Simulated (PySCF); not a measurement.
Predicted microwave data (PBE0/pcSseg-1 in PySCF (dipole) on a GFN2-xTB geometry, gas phase) for one isomer of C5H14SSi:

| Property | Result |
| --- | --- |
| Rotational constants | A = 3167, B = 706.4, C = 671.7 MHz |
| Dipole components | \|μa\| = 0.27 D, \|μb\| = 0.91 D, \|μc\| = 1.14 D |
| Inertial defect | -122.68 u·Å² |
| κ | -0.97 |

Question: Which structure is it? (One computed conformer of each.)
A. `[CH3:1][CH2:2][SiH:3]([CH2:4][CH3:5])[S:6][CH3:7]` with C1–C2–Si3–C4 -56°, C2–Si3–C4–C5 -174°, C2–Si3–S6–C7 -55°
B. `[CH3:1][CH2:2][S:3][CH2:4][CH2:5][CH2:6][SiH3:7]` with C1–C2–S3–C4 65°, C2–S3–C4–C5 65°, S3–C4–C5–C6 61°, C4–C5–C6–Si7 -176°
C. `[CH3:1][C:2]([CH3:3])([CH3:4])[CH2:5][S:6][SiH3:7]` with C2–C5–S6–Si7 180°
D. `[CH3:1][SiH2:2][CH2:3][C@H:4]([CH3:5])[CH2:6][SH:7]` with C1–Si2–C3–C4 -48°, Si2–C3–C4–C5 -63°, C3–C4–C6–S7 -173°, C4–C6–S7–H 61°
E. `[CH3:1][CH2:2][C@H:3]([CH2:4][SiH3:5])[S:6][CH3:7]` with C1–C2–C3–C4 -175°, C2–C3–C4–Si5 74°, C2–C3–S6–C7 64°

Answer: B. It is CCSCCC[SiH3], a near-prolate asymmetric top, point group C1. The candidates at the same level (rigid rotor, commonest isotopes):

```json
{"SMILES": "CC[SiH](CC)SC", "A (MHz)": "1676", "B (MHz)": "1386", "C (MHz)": "812.4", "μa (D)": "1.10", "μb (D)": "1.34", "μc (D)": "0.34", "Δ (u·Å²)": "-43.94", "point group": "C1", "rotor": "asymmetric top"}
{"SMILES": "C[SiH2]C[C@H](C)CS", "A (MHz)": "3689", "B (MHz)": "679.8", "C (MHz)": "663.4", "μa (D)": "1.27", "μb (D)": "0.34", "μc (D)": "0.79", "Δ (u·Å²)": "-118.59", "point group": "C1", "rotor": "near-prolate asymmetric top"}
{"SMILES": "CC(C)(C)CS[SiH3]", "A (MHz)": "3523", "B (MHz)": "844.0", "C (MHz)": "810.7", "μa (D)": "0.35", "μb (D)": "1.48", "μc (D)": "0.00", "Δ (u·Å²)": "-118.87", "point group": "Cs", "rotor": "near-prolate asymmetric top"}
{"SMILES": "CC[C@H](C[SiH3])SC", "A (MHz)": "2248", "B (MHz)": "1019", "C (MHz)": "807.4", "μa (D)": "0.37", "μb (D)": "0.12", "μc (D)": "1.51", "Δ (u·Å²)": "-94.90", "point group": "C1", "rotor": "asymmetric top"}
{"SMILES": "CCSCCC[SiH3]", "A (MHz)": "3167", "B (MHz)": "706.4", "C (MHz)": "671.7", "μa (D)": "0.27", "μb (D)": "0.91", "μc (D)": "1.14", "Δ (u·Å²)": "-122.68", "point group": "C1", "rotor": "near-prolate asymmetric top"}
```

`CC[SiH](CC)SC` has B 96 % too high; `C[SiH2]C[C@H](C)CS` has A 16 % too high; `CC[C@H](C[SiH3])SC` has B 44 % too high; `CC(C)(C)CS[SiH3]` has C 21 % too high. No structure here is proved a minimum.

Timing: 5 timed runs behind this (PBE0/pcSseg-1 NMR shielding; inputs of 21 atoms) took 29 s to 1.9 min of wall time each (median 55 s), on one thread of various Arm Neoverse and Intel Xeon processors. The hosts were shared with other jobs.
